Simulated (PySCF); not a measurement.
BaF2, charge +2, triplet, at a GFN2-xTB geometry of the parent state (such geometries of metal compounds can be far from the true shape) (a state made from the parent by changing its charge; the spin is typed, not shown lowest) (core potentials on Ba); DF-HF/def2-TZVP (PySCF).

PySCF was given this input:
```python
from pyscf import gto, scf

mol = gto.Mole()
mol.atom = '''
    Ba    0.24590842    0.26552386    0.24588166
    F    -0.97404066    0.32198531   -1.79572217
    F    -0.55605617   -1.97413376    0.26579181
'''
mol.basis = 'def2-tzvp'
mol.ecp = {'Ba': 'def2-tzvp'}
mol.charge = 2
mol.spin = 2
mol.verbose = 3
mol.build()

mf = scf.UHF(mol)
mf = mf.density_fit(auxbasis='def2-universal-jkfit')
mf.kernel()
mf.analyze()
```

Predict the main parts of the log of this PySCF run.


```
converged SCF energy = -223.373976064995  <S^2> = 2.0083177  2S+1 = 3.00554
**** MO energy ****
                             alpha | beta                alpha | beta
MO #1   energy= -26.8410600541342  | -26.7926157345445  occ= 1 | 1
MO #2   energy= -26.8410594222235  | -26.7926148357086  occ= 1 | 1
MO #3   energy= -2.12875149950095  | -2.06058311927155  occ= 1 | 1
MO #4   energy= -2.11568052133798  | -1.92287319980858  occ= 1 | 1
MO #5   energy= -2.04684127094864  | -1.91687724704307  occ= 1 | 1
MO #6   energy= -1.38724987895787  | -1.33375769011334  occ= 1 | 1
MO #7   energy= -1.38025942899325  | -1.33281484078664  occ= 1 | 1
MO #8   energy= -1.33667410273112  | -1.33256222412491  occ= 1 | 1
MO #9   energy= -1.24724789651009  | -1.11944362584351  occ= 1 | 1
MO #10  energy= -1.23314626869159  | -1.11340230559715  occ= 1 | 1
MO #11  energy= -1.17003040498402  | -1.11276320677047  occ= 1 | 1
MO #12  energy= -1.1656436397226   | -1.10704864344725  occ= 1 | 1
MO #13  energy= -1.16427896839738  | -0.415650898628656 occ= 1 | 0
MO #14  energy= -1.15956552854398  | -0.396987270531137 occ= 1 | 0
MO #15  energy= -0.323481736893651 | -0.322460618590121 occ= 0 | 0
MO #16  energy= -0.293402448380052 | -0.291738535808152 occ= 0 | 0
MO #17  energy= -0.29212880364099  | -0.290177793615817 occ= 0 | 0
MO #18  energy= -0.286187552048668 | -0.282943261436182 occ= 0 | 0
MO #19  energy= -0.280191995393537 | -0.261978334684473 occ= 0 | 0
MO #20  energy= -0.265679502758588 | -0.246217128273929 occ= 0 | 0
MO #21  energy= -0.241214202491161 | -0.240546668062021 occ= 0 | 0
MO #22  energy= -0.208293011463027 | -0.205020594062894 occ= 0 | 0

WARN: System has nonzero charge 2; the dipole moment is origin-dependent.
Location of origin: [0. 0. 0.]

Dipole moment(X, Y, Z, Debye):  1.80869,  1.95297,  1.80849
```
